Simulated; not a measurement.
Reactions of `CCCC(O)CO`.

Gas-phase electronic energies from the program, PBE0-D4/def2-TZVP geometries. CCSD(T)/CBS adds triple-zeta CCSD(T) − MP2 to the extrapolated MP2 energy (def2 sets, frozen cores). This one scheme is used for every species. Functionals use def2-TZVPP. def2 core potentials past Kr. For Sb, Sn outer-core shells are correlated without core-valence functions, which leaves a few kJ/mol of doubt a bond. Each species was taken in one conformer, which may not be the lowest.

```csv
reaction,CCSD(T)/CBS(def2) (kcal/mol)
`CCCC(O)CO` + `O[SiH](O)O` → `OC[Si](O)(O)O` + `CCCCO`,?
`CCCC(O)CO` + `CC` → `CCCC(O)CCC` + H₂O,-10.3
`CCCC(O)CO` → `COC(C)(C)OC`,10.5
`CCCC(O)CO` + `[SnH4]` → `CC[CH2][SnH3]` + `OCCO`,-1.6
`CCCC(O)CO` + H₂ → `CCCCCO` + H₂O,?
`CCCC(O)CO` + `[SbH3]` → `CC[CH2][SbH2]` + `OCCO`,-0.8
`CCCC(O)CO` → `CCOCOCC`,?
`CCCC(O)CO` + `C#CS` → `C#CSCO` + `CCCCO`,3.7
`CCCC(O)CO` → `OCCCCCO`,5.4
```

Q: Fill in the missing values. (Estimate.)

A: Computed: `CCCC(O)CO` + `O[SiH](O)O` → `OC[Si](O)(O)O` + `CCCCO`: +0.6 kcal/mol; `CCCC(O)CO` + H₂ → `CCCCCO` + H₂O: -20.8 kcal/mol; `CCCC(O)CO` → `CCOCOCC`: +14.2 kcal/mol.

Largest T1 diagnostic: 0.014, for `[SbH3]`.

Wall times of runs on species here: PBE0-D4/def2-TZVP vibrational analysis (9 runs), 0.15 s to 3.7 min each. They ran on 2 to 4 threads of various AMD EPYC and Arm Neoverse processors (where recorded). Some shared hosts; development build.
